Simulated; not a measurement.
Problem. Coulomb parameter of the 4d shell of the palladium ion Pd2+ in the model configuration [Kr] 4d7 5s1, as a second difference U = [E(n + 0.5) + E(n - 0.5) - 2 E(n)] / (0.5)^2 with all orbitals relaxed. "Bare": the charge of the atom changes with n. "Screened": the 5s shell takes up the change at fixed total charge, which measures U(4d,4d) + U(5s,5s) - 2 U(4d,5s). All-electron calculation, Dirac Kohn-Sham, PBE, spin-unpolarised, spherical densities, finite nucleus; open shells are shared between the two j in proportion to 2j + 1; Fermi nuclear charge, rms radius 4.5318 fm. Program: a radial shooting solver on a logarithmic mesh with Libxc functionals. Estimate both.

Solution. U(bare) = 13.998 eV, U(screened by 5s) = 2.255 eV.

Run times: 5 timed runs behind this needed 0.18 to 0.2 s of wall time each (median 0.19 s), on one thread (processor not recorded).
